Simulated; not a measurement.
Two structures of CH6GeOS, singlet, reached by relaxing down either side of one saddle point (PBE0-D4/def2-TZVP). Energies are electronic, without zero-point energy. Computed with an electronic-structure code (basis: def2-TZVPP and def2-QZVPP); correlated methods freeze the cores. Filled d shells of the heavier atoms are correlated. The def2 sets are not built for correlating such inner shells, so the correlated values are less sure here. Extrapolation: Hartree–Fock as exp(−7.88 √X), correlation as X^−2.97. First:

Ge1  (-0.762, -0.998, 0.304)
S2  (1.158, -1.776, 1.107)
O3  (-0.491, 0.077, -1.081)
C4  (0.299, 1.227, -0.898)
H5  (1.328, 0.973, -0.616)
H6  (-1.469, -0.208, 1.420)
H7  (-1.560, -2.168, -0.270)
H8  (1.287, -0.793, 2.012)
H9  (-0.117, 1.897, -0.133)
H10  (0.327, 1.770, -1.845)
(Å)

Second:

Ge1  (-1.506, -1.231, 0.318)
S2  (0.974, -1.543, 0.364)
O3  (1.280, 1.506, -0.826)
C4  (0.214, 1.863, -1.252)
H5  (1.307, -0.296, -0.062)
H6  (-1.410, -0.435, 1.693)
H7  (-1.597, -2.643, 1.038)
H8  (1.327, -1.297, 1.637)
H9  (-0.670, 1.199, -1.240)
H10  (0.081, 2.877, -1.671)
(Å)

Task: Which bonds change from the first to the second?

Result: CH₆GeOS ([CH3][O][GeH2][SH]) → GeH₄S ([SH2][GeH2]) + CH₂O ([CH2][O]); bonds formed: S2–H5; bonds broken: Ge1–O3, C4–H5.

Task: Give the saddle point's structure and its height above each. (An estimate is asked for; the value comes from the calculation.)

Result: By the calculation: 89.80 kcal/mol above the first and 27.36 kcal/mol above the second (CCSD(T) at an estimated basis limit (MP2 extrapolated from triple and quadruple zeta, plus CCSD(T) − MP2 in triple zeta)).
```
10
angstrom
Ge -1.2332 -1.1701 0.1290
S 1.0536 -1.0658 0.4655
O -0.9111 0.9829 -1.0038
C 0.2510 1.4287 -0.8936
H 1.0580 0.2533 -0.2484
H -1.6712 -0.8182 1.5890
H -1.1951 -2.7469 0.1701
H 1.2054 -0.3927 1.6188
H 0.5107 2.1099 -0.0655
H 0.9319 1.4191 -1.7610
```

The search had been set up for a ring closure by C–H transfer (forming S2–H5, Ge1–C4, breaking Ge1–S2, C4–H5); from that guess it ended on this step instead.

The T1 diagnostic stays at or below 0.018. The restricted Hartree–Fock reference is unstable towards an unrestricted one at one or more of these structures.

Labels in which every atom is bracketed show which atoms are joined, not bond orders.

For scale, one of the runs: CCSD(T)/def2-TZVPP, 236 basis functions, launched by `dft run in.yaml --threads 8 --pin off --events-out ev --progress --plain --max-ram 19148MiB`. Hardware: 8 CPU threads of an Intel Xeon Platinum 8375C, shared host. Wall time 42 s; peak host memory 4.4 GiB.
